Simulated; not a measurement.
Values are calculated unless marked as measured or tabulated.
Correlation energies from several functionals, in hartree. Species: P3+ [Ne] 3s2; Pd [Kr] 4d10; Rf3+ [Rn] 5f14 7s1; Ru3+ [Kr] 4d5. Level of theory: non-relativistic Kohn-Sham, r2SCAN, spin-polarised, spherical densities, point nucleus; meta-GGA in the generalised Kohn-Sham scheme (a radial shooting solver on a logarithmic mesh with Libxc functionals). Every spin shell is full or empty, so the densities are truly spherical. Functionals are evaluated on that one density, not self-consistently.

functional       P3+       Pd     Rf3+     Ru3+
PW92         -1.0004  -4.3437  -11.073  -3.9157
Chachiyo    -0.98325  -4.2843  -10.965  -3.8583
PBE         -0.44215  -2.4179  -6.6681  -2.1374
PBEsol      -0.52474  -2.7378  -7.4164  -2.4264
LYP         -0.50984  -2.3166  -5.6723  -2.0491
AM05        -0.90146  -4.0402  -10.497  -3.6413
OP (B88)    -0.49169  -2.2486  -5.5966  -1.9861
TPSS        -0.44687  -2.4198  -6.6631  -2.1387
revTPSS     -0.45863  -2.4504  -6.7071  -2.1639
SCAN        -0.44669  -2.4187  -6.7297  -2.1204
r2SCAN      -0.45061  -2.4317  -6.7304  -2.1355
B95         -0.53713  -2.9242  -8.3677  -2.5965
Tao-Mo      -0.40254  -2.3328  -6.5511  -2.0567

Time and hardware: 4 timed runs behind this needed 0.17 to 0.48 s of wall time each, on one thread (processor not recorded).
